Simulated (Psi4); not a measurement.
Input for Psi4:
```
memory 2 GB

molecule {
0 1
F    -0.38930945    0.40665327    1.70994084
Si   -0.08592357    0.04878326    0.16755268
S     1.82821102   -0.90953222    0.14361714
Cl   -1.49127436   -1.21546995   -0.44466200
Cl   -0.09816747    1.81183116   -0.77851503
H     2.47584961    0.07153005    0.76093052
}

set {
  basis def2-svp
  freeze_core true
}

energy('mp2')
print_variables()
```

Question: Estimate the nuclear repulsion energy that MP2/def2-SVP (Psi4) returns for this input.

Answer: 449.5099 Eh

Question: Predict the total energy from MP2/def2-SVP.

Answer: -1705.7598 Eh

Question: Predict the number of basis functions from MP2/def2-SVP.

Answer: 91

Question: What MP2 correlation energy does MP2/def2-SVP give?

Answer: -0.6680 Eh
